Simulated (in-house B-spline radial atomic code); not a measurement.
## Ionising Md²⁺ with different functionals

Computed with a radial B-spline atomic code at the basis-set limit: four-component Dirac-Coulomb Hamiltonian, Fermi nucleus of rms radius 5.89206 fm, spin-restricted, spherical fractional occupations for the functionals. The ionisation energy is the difference of two self-consistent energies, [Rn] 5f13 → [Rn] 5f12, without Breit or QED terms; ε is the level of the shell that loses the electron (mean over j). The electron is taken from both j subshells in proportion to 2j + 1, so the result is a j average, not the step between ground levels.

Hybrids are left out here: with spherical fractional occupations of an open shell their exact exchange keeps a self-interaction that integer-occupation calculations don't have.

| method | rung | ΔSCF (eV) | -ε(5f) (eV) |
| --- | --- | --- | --- |
| LDA VWN5 | LDA | 27.90 | 20.37 |
| relativistic LDA | LDA | ? | ? |
| LDA PW92 | LDA | ? | ? |
| LDA exchange-only | LDA | 26.21 | 18.76 |
| PBE | GGA | 27.61 | 20.09 |
| PBEsol | GGA | 27.64 | 20.11 |
| BLYP | GGA | 27.43 | 19.94 |
| RPBE | GGA | 27.54 | 20.02 |
| PW91 | GGA | 27.69 | 20.17 |
| BP86 | GGA | 27.70 | 20.17 |
| AM05 | GGA | 27.64 | 20.11 |
| OLYP | GGA | 27.86 | 20.27 |

Task: What does LDA PW92 give?

Result: ΔSCF 27.89 eV, and -ε(5f) = 20.37 eV.

Task: What does relativistic LDA give?

Result: ΔSCF 28.06 eV, and -ε(5f) = 20.52 eV.

Task: How do they compare with the NIST value?

Result: NIST lists 24.3 eV ± 0.4 (semi-empirical, ground level to ground level). Errors run from +1.91 to +3.76 eV. The correlated functionals all miss on the same side by more than they spread, so the cause is common to them (Breit-QED terms, spin polarisation, the choice among j levels, multiplet and fine-structure energies, or a listed next ion that isn't the cheapest removal here) and closeness doesn't rank the functionals.

Run times: 12 timed runs behind this took 2.4 to 2.7 s of wall time each (median 2.4 s), on one thread (processor not recorded).
